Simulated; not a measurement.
Species: the astatine ion At78+. Configuration: [He] 2s2 2p3 (the NIST ground configuration).

Method: scalar-relativistic Kohn-Sham, PBE, spin-unpolarised, spherical densities, point nucleus; computed with a radial shooting solver on a logarithmic mesh with Libxc functionals.

Energy parts (Ry):
| part | energy |
|---|---|
| total | -25249.7997 |
| kinetic | 30831.3203 |
| electron-nucleus | -56901.4504 |
| Hartree | 1060.9024 |
| exchange-correlation | -240.5720 |

Orbitals (lengths in bohr, moments of r in powers of bohr; <r^-3> diverges for s and p1/2; r(90%) holds 90 % of the orbital's charge):
orbital,occ.,eigenvalue (Ry),<r^-3>,r(90%),<r>,<1/r>
1s,2,-7717.701,-,0.0280,0.01524,107.6
2s,2,-1874.336,-,0.0971,0.06262,26.00
2p,3,-1690.870,36680,0.0923,0.05681,22.50

The highest occupied level is 2p at -23005 eV. The density falls to 0.001 e/bohr^3 at r = 0.26 bohr. For comparison, the ionisation energy in NIST's Atomic Spectra Database is 22420 eV (theoretical). In exact Kohn-Sham theory the highest level is minus the ionisation energy, but local and semilocal functionals leave it too shallow, through self-interaction and a potential that decays too fast; potentials with the right tail come closer. Summed over all electrons, <r^2> = 0.02172 bohr^2, which gives a Langevin (diamagnetic) susceptibility term of -0.0172 x 10^-6 cm^3/mol.

Beside tabulated values, note that spin-unpolarised runs miss the spin-polarisation part of the exchange energy of open shells, and scalar-relativistic runs lack spin-orbit coupling.

Timing: the calculation behind this took 0.04 s of wall time on one thread (processor not recorded).
